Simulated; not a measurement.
Reaction (redistribution): `F[SiH2]OC[SiH3]` + `C#[C][GeH2][SiH3]` → `F[SiH2][GeH2][SiH3]` + `C#COC[SiH3]`

Program: an electronic-structure code. Geometries: PBE0-D4/def2-TZVP. ΔE: electronic, gas phase. CCSD(T)/CBS is the MP2 limit (def2-TZVPP, def2-QZVPP) plus CCSD(T) − MP2 in def2-TZVPP, frozen cores. Functionals use def2-TZVPP. B3LYP here is the variant with VWN-RPA as its local correlation; programs differ in this. For Ge outer-core shells are correlated without core-valence functions, which leaves a few kJ/mol of doubt a bond. Scalar relativity is left out up to krypton. One conformer a species, not always the lowest.

| level | ΔE (kcal/mol) | difference from CCSD(T)/CBS |
| --- | --- | --- |
| r2SCAN-D4 | 44.1 | -5.3 |
| B3LYP-D4 | 44.9 | -4.5 |
| ωB97X-V | 45.9 | -3.5 |
| ωB97M-V | 47.2 | -2.2 |
| B2PLYP | 48.4 | -1.0 |
| PBE | 38.9 | -10.5 |
| r2SCAN | 44.2 | -5.2 |
| PBE0 | 41.7 | -7.7 |
| B3LYP | 45.2 | -4.2 |
| MP2/def2-TZVPP | 52.2 | 2.8 |
| SCS-MP2/def2-TZVPP | 52.7 | 3.3 |
| CCSD/def2-TZVPP | 50.6 | 1.2 |
| CCSD(T)/def2-TZVPP | 50.0 | 0.6 |
| MP2/def2-QZVPP | 52.0 | 2.6 |
| HF/CBS(def2) | 53.4 | 4.0 |
| MP2/CBS(def2) | 51.6 | 2.2 |
| CCSD(T)/CBS | 49.4 | 0 |

Largest T1 diagnostic among the species: 0.013.

In def2-TZVPP, CCSD(T) changes the Hartree–Fock value by −3.1 kcal/mol (the triples alone add −0.7 kcal/mol) and MP2 changes it by −0.9 kcal/mol. From PBE to PBE0 (25 % exact exchange), in def2-TZVPP and without D4, ΔE moves by +2.8 kcal/mol.

CCSD(T)/CBS has its own doubt, a few kJ/mol and more with outer-core shells, so smaller differences from it don't rank the levels.

Wall times of runs on species here (10 to 12 atoms): PBE0-D4/def2-TZVPP single point (4 runs), 2.4 to 3.8 s each; r2SCAN-D4/def2-TZVPP single point (4 runs), 2.6 to 6 s each; B97M-V/def2-TZVPP single point, 9 s; wB97M-V/def2-TZVPP single point (4 runs), 7.5 to 14 s each; PBE0-D4/def2-TZVP relaxation (4 runs), 17 s to 2.1 min each; PBE0-D4/def2-TZVP vibrational analysis, 2.4 min. They ran on 4 threads of various Arm Neoverse and Intel Xeon processors. The hosts were shared, and the program was a development build.
